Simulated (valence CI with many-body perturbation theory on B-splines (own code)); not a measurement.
Ra⁵⁴⁺: what each term of the Hamiltonian does

Calculated by configuration interaction combined with many-body perturbation theory (CI+MBPT): six valence electrons over a frozen Dirac-Fock core [Ar] 3d10, a basis of 9 s, 9 p, 8 d, 6 f, 3 g, 1 h functions for each j, with the one-electron correlation potential Σ1, the two-electron term Σ2, the three-electron term Σ3, Breit, model QED; selected CI, second order for the rest, scaled by the run's own slope (own B-spline code, finite nucleus).

The last digits are not significant, and no measured levels were compared; by estimate large intervals hold to a few tenths of a per cent, small ones and those within an open d or f shell to about a per cent. Among the levels kept, up to 640 cm⁻¹ of a level comes from second order outside the variational space, and about a tenth of that is noise between levels of different J, which matters for small intervals.

Each rung adds one term. CI alone is the Dirac-Coulomb CI over the frozen core; QED comes last and gives the full result, which names the levels. Energies are above (4s^2 4p1/2^2 4p3/2^2) J=2 on the same rung, in eV.

Levels are named by their leading jj configuration (3d3/2^4 stands for four electrons in 3d with j = 3/2), which in mixed levels can hold well under half, so a name can repeat and another be missing. Letters in brackets count levels of one name in rising energy.

| Level | CI alone | Σ1 | Σ2 | Σ3 | Breit | QED | Full |
| --- | --- | --- | --- | --- | --- | --- | --- |
| (4s^2 4p1/2^2 4p3/2^2) J=0 | 11.52 | +0.001 | -0.111 | -0.044 | +0.081 | -0.008 | 11.44 |
| (4s^2 4p1/2^2 4p3/2 4d3/2) J=2 | 206.08 | -0.314 | -0.264 | +0.061 | -0.461 | -0.570 | 204.53 |
| (4s^2 4p1/2^2 4p3/2 4d3/2) J=0 | 209.84 | -0.313 | -0.297 | +0.058 | -0.337 | -0.574 | 208.38 |
| (4s^2 4p1/2^2 4p3/2 4d3/2) J=1 | 210.90 | -0.311 | -0.367 | +0.050 | -0.444 | -0.578 | 209.25 |
| (4s^2 4p1/2^2 4p3/2 4d3/2) J=3 | 211.47 | -0.312 | -0.292 | +0.039 | -0.566 | -0.568 | 209.77 |
| (4s^2 4p1/2 4p3/2^3) J=1 | 239.19 | +0.415 | +0.440 | +0.014 | -2.554 | +0.162 | 237.67 |
| (4s^2 4p1/2 4p3/2^3) J=2 | 244.93 | +0.416 | +0.319 | -0.009 | -2.601 | +0.173 | 243.23 |
| (4s^2 4p1/2^2 4p3/2 4d5/2) J=4 | 258.81 | -0.152 | -0.311 | +0.065 | -1.485 | -0.447 | 256.48 |
| (4s^2 4p1/2^2 4p3/2 4d5/2) J=2 | 263.85 | -0.146 | -0.536 | +0.057 | -1.408 | -0.470 | 261.34 |
| (4s^2 4p1/2^2 4p3/2 4d5/2) J=3 | 277.85 | -0.151 | -1.087 | -0.019 | -1.451 | -0.451 | 274.69 |
| (4s^2 4p1/2^2 4p3/2 4d5/2) J=1 | 282.65 | -0.148 | -0.913 | -0.046 | -1.317 | -0.454 | 279.77 |
| (4s 4p1/2^2 4p3/2^3) J=2 | 382.36 | +0.244 | +0.035 | +0.078 | -0.789 | -2.151 | 379.77 |
| (4s 4p1/2^2 4p3/2^3) J=1 | 398.81 | +0.239 | -0.379 | +0.054 | -0.881 | -2.040 | 395.80 |
| (4s^2 4p1/2^2 4d3/2^2) J=2 | 416.22 | -0.626 | -0.583 | +0.112 | -0.918 | -1.146 | 413.06 |
| (4s^2 4p1/2^2 4d3/2^2) J=0 | 428.11 | -0.621 | -0.725 | +0.061 | -0.782 | -1.146 | 424.90 |
| (4s^2 4p1/2 4p3/2^2 4d3/2) J=2 [a] | 439.43 | +0.100 | +0.173 | +0.109 | -3.065 | -0.397 | 436.35 |
| (4s^2 4p1/2 4p3/2^2 4d3/2) J=1 [a] | 439.54 | +0.103 | +0.127 | +0.107 | -3.002 | -0.435 | 436.44 |
| (4s^2 4p1/2 4p3/2^2 4d3/2) J=0 | 440.32 | +0.102 | +0.164 | +0.110 | -3.063 | -0.412 | 437.22 |
| (4s^2 4p1/2 4p3/2^2 4d3/2) J=3 [a] | 444.63 | +0.103 | +0.119 | +0.086 | -3.200 | -0.394 | 441.35 |
| (4s^2 4p1/2 4p3/2^2 4d3/2) J=4 | 449.70 | +0.100 | +0.088 | +0.054 | -3.302 | -0.393 | 446.25 |
| (4s^2 4p1/2 4p3/2^2 4d3/2) J=2 [b] | 456.96 | +0.104 | -0.063 | +0.035 | -3.068 | -0.402 | 453.56 |
| (4s^2 4p1/2 4p3/2^2 4d3/2) J=3 [b] | 468.68 | +0.105 | -0.869 | -0.011 | -3.157 | -0.396 | 464.36 |
| (4s^2 4p1/2 4p3/2^2 4d3/2) J=2 [c] | 470.48 | +0.113 | -1.017 | -0.009 | -2.997 | -0.469 | 466.10 |
| (4s^2 4p1/2 4p3/2^2 4d3/2) J=1 [b] | 472.42 | +0.120 | -1.150 | -0.011 | -2.919 | -0.527 | 467.93 |
| (4s^2 4p1/2^2 4d3/2 4d5/2) J=3 | 472.61 | -0.448 | -0.837 | +0.105 | -1.900 | -1.006 | 468.52 |
| (4s^2 4p1/2^2 4d3/2 4d5/2) J=4 | 476.20 | -0.414 | -0.728 | +0.095 | -2.008 | -0.951 | 472.20 |
| (4s^2 4p1/2^2 4d3/2 4d5/2) J=2 | 477.93 | -0.447 | -0.961 | +0.089 | -1.878 | -1.012 | 473.72 |
| (4s^2 4p1/2^2 4d3/2 4d5/2) J=1 | 481.13 | -0.458 | -1.093 | +0.081 | -1.734 | -1.039 | 476.89 |
| (4s^2 4p1/2 4p3/2^2 4d3/2) J=1 [c] | 481.60 | +0.113 | -1.123 | -0.056 | -2.957 | -0.459 | 477.12 |
| (4s^2 4p3/2^4) J=0 | 488.57 | +0.830 | +0.725 | -0.019 | -5.068 | +0.315 | 485.36 |
| (4s^2 4p1/2 4p3/2^2 4d5/2) J=3 [a] | 490.05 | +0.261 | +0.142 | +0.115 | -3.971 | -0.274 | 486.33 |

The middle columns are the shifts that each term adds.

Question: How does the ionisation energy move along the ladder, and which term matters most?

Answer: CI alone 3302.1, + Σ1 3303.8, + Σ2 3304.4, + Σ3 3303.8, + Breit 3300.9, + QED 3300.6 eV. The largest step is Breit, -2.9 eV. NIST lists 3298 ± 5 eV (theoretical).

Timing: the calculation behind this took 15 min of wall time on one thread of Intel Xeon at 2.3 GHz. The host was shared, so the time is rough.
